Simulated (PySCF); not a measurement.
This quartet lies 0.39 eV below the relaxed doublet at the level B3LYP-D3(BJ)/def2-TZVP // PBE-D3(BJ)/def2-SVP (PySCF); other levels give the other order.

B3LYP has the VWN-RPA correlation part, as in Gaussian. 

Cartesian coordinates (Å):
```xyz
13

Co     0.0000     0.0000     0.0000
C      1.6936     1.7457    -0.0895
N      0.6109     1.7382    -0.8604
N      1.7596     0.7057     0.7354
H      2.4709     2.5472    -0.1304
H      0.4874     2.5061    -1.5227
H      2.5638     0.6396     1.3619
C     -1.6936    -1.7457     0.0891
N     -0.6319    -1.7982    -0.7087
N     -1.7386    -0.6457     0.8337
H     -2.4709    -2.5472     0.1302
H     -0.5253    -2.6145    -1.3136
H     -2.5259    -0.5312     1.4746
```
Charge 0, spin multiplicity 4.

Q: Predict the highest occupied spin orbital, dipole moment, charge on the central atom (meta-Löwdin), total energy, charge on the central atom (Mulliken) and spin population on the central atom (Mulliken) from PySCF with B3LYP-D3(BJ)/def2-TZVP // PBE-D3(BJ)/def2-SVP.

A: 
- highest occupied spin orbital = -5.92 eV
- dipole moment = 0.00 D
- charge on the central atom (meta-Löwdin) = 1.08 e
- total energy = -1681.8399 Ha
- charge on the central atom (Mulliken) = 0.53 e
- spin population on the central atom (Mulliken) = 2.71
